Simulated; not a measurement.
A set of 12 reactions (silylene extrusion), with CCSD(T)/CBS values in kJ/mol:

```json
{"reaction": "`C[SiH2]OB[SiH3]` → `COB[SiH3]` + `[SiH2]`", "ΔE": "413.7"}
{"reaction": "`N[SiH](F)S` → `N[Si]F` + H₂S", "ΔE": "201.4"}
{"reaction": "`N#C[SiH2]CF` → `N#CCF` + `[SiH2]`", "ΔE": "282.7"}
{"reaction": "`C[SiH2]B(F)F` → `CB(F)F` + `[SiH2]`", "ΔE": "197.3"}
{"reaction": "`N=C([SeH])[SiH2]Cl` → `N=C(Cl)[SeH]` + `[SiH2]`", "ΔE": "384.2"}
{"reaction": "`F[SiH2][SiH2]Cl` → `F[SiH2]Cl` + `[SiH2]`", "ΔE": "215.3"}
{"reaction": "`C#CC[SiH3]` → `C#CC` + `[SiH2]`", "ΔE": "230.9"}
{"reaction": "`C[SiH](F)CS` → `CCS` + `F[SiH]`", "ΔE": "255.4"}
{"reaction": "`C[SiH](F)CS` → `FCS` + `C[SiH]`", "ΔE": "464.3"}
{"reaction": "`O[SiH](F)[SiH2]Br` → `O[SiH2]F` + `[SiH]Br`", "ΔE": "182.1"}
{"reaction": "`C=CC[SiH](F)Cl` → `C=CCF` + `[SiH]Cl`", "ΔE": "433.9"}
{"reaction": "`O[SiH](Cl)[S][GeH2][Cl]` → `O[Si]Cl` + `[SH][GeH2][Cl]`", "ΔE": "208.5"}
```

Calculated with an electronic-structure code (gas phase, PBE0-D4/def2-TZVP geometries, no zero-point term in ΔE). CBS: MP2 limit from def2 TZ/QZ plus the TZ coupled-cluster correction, frozen cores. Small cases extrapolate CCSD(T) itself. Functionals use def2-TZVPP. For Br, Ge, Se outer-core shells are correlated without core-valence functions, which leaves a few kJ/mol of doubt a bond. Scalar relativity is left out up to krypton. Each species was taken in one conformer, which may not be the lowest.

Q: Give the mean, mean absolute and largest difference (level minus CCSD(T)/CBS, kJ/mol) for: PBE-D4, r2SCAN-D4, PBE0-D4, ωB97X-V, PBE, PBE0, HF/def2-TZVPP, MP2/def2-TZVPP, SCS-MP2/def2-TZVPP, CCSD/def2-TZVPP, CCSD(T)/def2-TZVPP, HF/def2-QZVPP, MP2/CBS(def2), CCSD/CBS(def2). (Best estimate.)

A: the program gave:
| level | mean | mean absolute | largest |
| --- | --- | --- | --- |
| PBE-D4 | -4.8 | 11.0 | -22.2 |
| r2SCAN-D4 | 15.6 | 15.6 | 22.1 |
| PBE0-D4 | 7.1 | 8.5 | 17.6 |
| ωB97X-V | 5.9 | 6.4 | 13.7 |
| PBE | -14.6 | 16.3 | -33.8 |
| PBE0 | -1.6 | 7.2 | -14.6 |
| HF/def2-TZVPP | -20.7 | 20.7 | -27.6 |
| MP2/def2-TZVPP | 12.0 | 12.0 | 21.6 |
| SCS-MP2/def2-TZVPP | -1.5 | 2.7 | -8.0 |
| CCSD/def2-TZVPP | -12.3 | 12.3 | -15.8 |
| CCSD(T)/def2-TZVPP | -8.9 | 8.9 | -11.5 |
| HF/def2-QZVPP | -20.0 | 20.0 | -26.9 |
| MP2/CBS(def2) | 20.7 | 20.7 | 31.1 |
| CCSD/CBS(def2) | -3.5 | 3.5 | -5.7 |

The largest T1 diagnostic in the set is 0.015, for `F[SiH]` (customary mark 0.02).

CCSD(T)/CBS is a level of theory with its own doubt, and the functionals carry their triple-zeta basis error, so these figures describe this set and don't rank the functionals.

Wall times of runs on species here (3 to 14 atoms): PBE-D4/def2-TZVPP single point (30 runs), 0.2 to 3.6 s each on 2 to 4 threads, plus one NVIDIA H100 GPU for 2 of the runs; wB97X-V/def2-TZVPP single point (30 runs), 0.45 to 12 s each on 2 to 4 threads, plus one NVIDIA H100 GPU for 2 of the runs; MP2/def2-QZVPP single point (18 runs), 4.8 to 39 s each on 2 to 4 threads, plus one NVIDIA H100 GPU for 2 of the runs; PBE0-D4/def2-TZVP vibrational analysis (24 runs), 0.9 s to 3 min each on 2 to 4 threads. They ran on various AMD EPYC, Arm Neoverse and Intel Xeon processors (where recorded). Some hosts and some GPUs were shared, so the times are rough. The program was a development build.
